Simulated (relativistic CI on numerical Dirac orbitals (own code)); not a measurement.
Th³⁺: O4,5 absorption edge

Computed with this model: Dirac-Coulomb-Breit CI, orbitals from a KLI potential per configuration, model QED (radiative potential, 1s self-energy scaled to tabulated hydrogen-like ionisation energies), valence Slater integrals scaled by 0.7, multiplet model of core-to-valence dipole absorption; configurations [Rn] 5f → [Xe] 4f14 5d9 5f2 6s2 6p6; 300 K; Lorentzian 0.6 eV and Gaussian 0.3 eV FWHM. Energies are those of the free ion, without screening or charge transfer. The branching ratio is the share of the lower-energy edge in the whole absorption, uncertain by about 0.02 where the edges overlap. S is read from ⟨S²⟩ = S(S + 1).

Field parameters in Wybourne normalisation; cubic f-shell fields have B⁴₄ = √(5/14) B⁴₀ and B⁶₄ = −√(7/2) B⁶₀. The field is a parameter set, without covalency.

free ion: ground-state S = 0.50, centroid 100.57 eV. Peaks (eV, height): 89.3 (7), 90.4 (11), 99.3 (84), 102.5 (72), 103.2 (100).

Oh, B40 = 2630, B60 = 500 cm⁻¹: ground-state S = 0.50, centroid 100.58 eV. Peaks (eV, height): 89.2 (8), 90.4 (12), 99.4 (91), 102.5 (80), 103.3 (100).

D4h, B20 = 5900, B40 = 4150, B44 = 120, B60 = -540, B64 = 2190 cm⁻¹: ground-state S = 0.50, centroid 100.59 eV. Peaks (eV, height): 89.4 (9), 90.4 (12), 99.4 (92), 102.5 (88), 103.3 (100).

Oh, B40 = -6140, B60 = -580 cm⁻¹: ground-state S = 0.50, centroid 100.60 eV. Peaks (eV, height): 89.3 (9), 90.4 (11), 99.4 (95), 102.6 (86), 103.3 (100).

Strongest unbroadened transitions for free ion:

| Energy (eV) | Relative strength |
| --- | --- |
| 85.91 | 0.2 |
| 87.30 | 0.3 |
| 87.76 | 0.3 |
| 87.78 | 0.3 |
| 88.63 | 0.3 |
| 89.05 | 1.3 |
| 89.07 | 3.8 |
| 89.51 | 4.1 |
| 90.26 | 4.8 |
| 90.45 | 8.0 |
| 93.74 | 1.2 |
| 93.88 | 2.3 |
| 95.22 | 0.6 |
| 99.32 | 97.2 |
| 102.44 | 65.8 |
| 103.04 | 8.6 |
| 103.28 | 100.0 |
| 103.32 | 1.7 |
